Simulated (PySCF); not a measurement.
Species: C6H12ClNO.
Cartesian coordinates in Å at the GFN2-xTB level; atoms count from 1:
```
atom  x, y, z in Å
C1     2.8495   -0.3525   -0.1505
C2     2.0584    0.8181    0.3976
Cl3    2.8375    2.3535   -0.1221
C4     0.6120    0.8377   -0.0804
C5    -0.1987   -0.2803    0.5625
O6     0.2767   -1.0562    1.3704
N7    -1.4949   -0.3436    0.1789
C8    -2.3458   -1.3751    0.7299
C9    -2.0947    0.5537   -0.7793
H10    3.8805   -0.3098    0.1911
H11    2.3986   -1.2730    0.2124
H12    2.8413   -0.3496   -1.2386
H13    2.0882    0.8192    1.4895
H14    0.1570    1.7954    0.1832
H15    0.5820    0.7372   -1.1674
H16   -3.1928   -0.9301    1.2561
H17   -1.7528   -1.9585    1.4314
H18   -2.7167   -2.0287   -0.0623
H19   -1.9954    1.5953   -0.4668
H20   -3.1540    0.3209   -0.8575
H21   -1.6447    0.4434   -1.7694
```

Mayer bond orders were computed from the PBE0/pcSseg-1 density (PySCF). The structure is a single GFN2-xTB conformer in the gas phase; no vibrational or solvent corrections.

Problem. Rank these bonds by Mayer order, highest first.
A. C2–Cl3
B. C5–N7
C. C5–O6
D. N7–C8

Solution. C (1.85), B (1.13), A (1.00), D (0.94).

Problem. Set the orders of all bonds between heavy atoms beside their lengths and the difference of the Mulliken charges at their ends.

Solution. 
```json
{"bond": "C5–O6", "Mayer order": "1.850", "length (Å)": "1.217", "q(first) − q(second) (e)": "+0.996"}
{"bond": "C5–N7", "Mayer order": "1.128", "length (Å)": "1.353", "q(first) − q(second) (e)": "+1.252"}
{"bond": "C1–C2", "Mayer order": "1.013", "length (Å)": "1.515", "q(first) − q(second) (e)": "+0.074"}
{"bond": "C2–Cl3", "Mayer order": "0.998", "length (Å)": "1.798", "q(first) − q(second) (e)": "-0.137"}
{"bond": "C2–C4", "Mayer order": "0.984", "length (Å)": "1.523", "q(first) − q(second) (e)": "-0.020"}
{"bond": "C4–C5", "Mayer order": "0.967", "length (Å)": "1.523", "q(first) − q(second) (e)": "-0.791"}
{"bond": "N7–C8", "Mayer order": "0.936", "length (Å)": "1.446", "q(first) − q(second) (e)": "-0.642"}
{"bond": "N7–C9", "Mayer order": "0.931", "length (Å)": "1.443", "q(first) − q(second) (e)": "-0.666"}
```

The Mayer order sums products of elements of PS (density times overlap matrix) between the two atoms' basis functions, so it depends on the basis set.

The run behind these numbers computed NMR shieldings as well. Time: 43 s; peak memory 0.90 GiB. Hardware: one thread, Arm Neoverse V2 (aarch64) (shared host).
